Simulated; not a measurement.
All-electron atom: neutral hassium in [Rn] 5f14 6d6 7s2.

Method: Dirac Kohn-Sham, BLYP, spin-unpolarised, spherical densities, point nucleus; open shells fill j = l - 1/2 first; computed with a radial shooting solver on a logarithmic mesh with Libxc functionals.

Energy parts (hartree):
| part | energy |
|---|---|
| total | -42966.7537 |
| kinetic | 60020.3251 |
| electron-nucleus | -117826.1411 |
| Hartree | 15495.5584 |
| exchange-correlation | -656.4961 |

Orbitals (lengths in bohr, moments of r in powers of bohr; r(90%) holds 90 % of the orbital's charge):
orbital,occ.,eigenvalue (hartree),r(90%),<1/r>,<r>,small-component weight
1s1/2,2,-6413.075,0.0198,173.9,0.01044,1.90e-01
2s1/2,2,-1280.111,0.0692,45.85,0.04296,4.64e-02
2p1/2,2,-1238.658,0.0589,45.51,0.03382,4.65e-02
2p3/2,4,-912.7303,0.0759,27.52,0.04655,3.59e-02
3s1/2,2,-338.9671,0.169,16.13,0.1134,1.62e-02
3p1/2,2,-320.5377,0.161,15.95,0.1055,1.61e-02
3p3/2,4,-242.3523,0.193,11.16,0.1282,1.30e-02
3d3/2,4,-215.9036,0.171,11.06,0.1095,1.29e-02
3d5/2,6,-202.0060,0.179,10.30,0.1158,1.22e-02
4s1/2,2,-94.52201,0.350,6.860,0.2439,6.23e-03
4p1/2,2,-85.93342,0.349,6.717,0.2403,6.12e-03
4p3/2,4,-63.99215,0.407,5.085,0.2823,4.91e-03
4d3/2,4,-51.27903,0.405,4.916,0.2742,4.68e-03
4d5/2,6,-47.62012,0.421,4.646,0.2856,4.43e-03
4f5/2,6,-30.89506,0.405,4.426,0.2655,4.08e-03
4f7/2,8,-29.83581,0.412,4.326,0.2709,3.97e-03
5s1/2,2,-23.39617,0.685,3.145,0.4867,2.30e-03
5p1/2,2,-19.71203,0.706,3.020,0.4977,2.18e-03
5p3/2,4,-13.62569,0.826,2.387,0.5825,1.70e-03
5d3/2,4,-8.44732,0.900,2.177,0.6226,1.46e-03
5d5/2,6,-7.57399,0.938,2.066,0.6492,1.36e-03
5f5/2,6,-1.60735,1.22,1.647,0.7944,9.10e-04
5f7/2,8,-1.44264,1.25,1.602,0.8154,8.71e-04
6s1/2,2,-3.81619,1.45,1.354,1.025,6.28e-04
6p1/2,2,-2.59335,1.59,1.229,1.113,5.30e-04
6p3/2,4,-1.47235,1.97,0.9537,1.368,3.52e-04
6d3/2,4,-0.21510,3.13,0.6505,2.010,1.63e-04
6d5/2,2,-0.14665,3.52,0.5898,2.224,1.34e-04
7s1/2,2,-0.27554,4.15,0.4550,2.806,7.86e-05

The highest occupied level is 6d5/2 at -3.990 eV. The density falls to 0.001 e/bohr^3 at r = 4.65 bohr. Summed over all electrons, <r^2> = 83.60 bohr^2, which gives a Langevin (diamagnetic) susceptibility term of -66.2 x 10^-6 cm^3/mol.

Timing: the calculation behind this took 0.32 s of wall time on one thread (processor not recorded).
